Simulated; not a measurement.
C₆H₅Cl₃OV⁻, that is V(OPh)Cl3 with one electron more. Charge -1, multiplicity 1. Geometry PBE-D4/def2-SVP, that of the neutral doublet.

```xyz
16

V     2.166    0.168   -2.160
O     1.513    0.458   -0.558
C     0.372    0.211    0.135
C     0.326    0.627    1.484
C    -0.832    0.392    2.233
C    -1.938   -0.251    1.649
C    -1.882   -0.662    0.307
C    -0.733   -0.436   -0.459
H     1.205    1.128    1.913
H    -0.872    0.714    3.284
H    -2.845   -0.433    2.243
H    -2.745   -1.166   -0.152
H    -0.676   -0.753   -1.510
Cl    0.736    1.072   -3.513
Cl    2.042   -1.979   -2.414
Cl    4.164    0.910   -2.482
```

A triplet lies near this restricted singlet, and broken spin symmetry wasn't tried. At PBE-D4/def2-TZVP, B97M-V/def2-TZVP the highest occupied level of the charge -1 singlet lies above zero (up to 1.57 eV). Its loss leaves the charge 0 doublet, which lies 0.98 eV higher (vertical, at PBE-D4/def2-TZVP), but this difference is unsure: the singlet itself is doubtful (an occupied level 0.80 eV above an empty one). At PBE-D4/def2-TZVP, B97M-V/def2-TZVP an occupied level of the charge -1 singlet lies above an empty one (by up to 0.80 eV), so this SCF solution is probably not the lowest. At PBE0-D4/def2-TZVP a triplet of charge -1 lies 1.63 eV below the restricted singlet at the same geometry.

Question: Estimate the orbital energies around the gap (eV) with PBE-D4/def2-TZVP, B97M-V/def2-TZVP, PBE0-D4/def2-TZVP.

Answer: 
| orbital | PBE-D4/def2-TZVP | B97M-V/def2-TZVP | PBE0-D4/def2-TZVP |
| --- | --- | --- | --- |
| HOMO−5 | -3.35 | -3.65 | -4.57 |
| HOMO−4 | -3.26 | -3.59 | -4.56 |
| HOMO−3 | -3.17 | -3.47 | -4.36 |
| HOMO−2 | -2.97 | -3.25 | -4.21 |
| HOMO−1 | -2.32 | -2.58 | -3.42 |
| HOMO | 1.57 | 1.15 | -0.46 |
| LUMO | 0.77 | 0.98 | 1.96 |
| LUMO+1 | 1.51 | 1.75 | 2.61 |
| LUMO+2 | 1.86 | 1.95 | 2.73 |
| LUMO+3 | 1.90 | 2.28 | 2.94 |
| LUMO+4 | 2.18 | 2.48 | 3.34 |
| LUMO+5 | 2.74 | 3.20 | 3.92 |

Wall-clock times with 16 atoms in the input: PBE-D4/def2-TZVP single point, 8.5 s; B97M-V/def2-TZVP single point, 1.9 min; PBE0-D4/def2-TZVP single point, 2.1 min. They ran on 6 threads of Intel Xeon at 2.7 GHz. Launch command: `dft run in.yaml --threads 6 --pin off --events-out ev --progress --plain --max-ram 7833MiB`. Each time covers all that its run computed. The hosts were shared with other jobs. The program was a development build.
